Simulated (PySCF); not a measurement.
All values below come from TPSSh-D3(BJ)/def2-TZVP // BP86-D3(BJ)/def2-SVP (PySCF 2.14.0). Isolated molecules, 0 K electronic values unless said otherwise. 

Reference species: [Mo(F)6] (neutral, multiplicity 1).

- mean distance from the central atom to its bonded neighbours = 1.843 Å
- HOMO–LUMO gap = 5.42 eV
- charge on the central atom (Mulliken) = 2.04 e
- coordination number = 6

Changed species: [Mo(CH3)6] (6 of 6 F replaced by CH3; the reference has 0 of 6 F replaced by CH3).

Problem. Predict the effect on the mean distance from the central atom to its bonded neighbours, HOMO–LUMO gap, charge on the central atom (Mulliken) and coordination number.

Solution. the mean distance from the central atom to its bonded neighbours rises by 0.316 Å, to 2.159 Å; the HOMO–LUMO gap falls by 1.66 eV, to 3.76 eV; the charge on the central atom (Mulliken) falls by 1.22 e, to 0.82 e; the coordination number stays essentially unchanged.
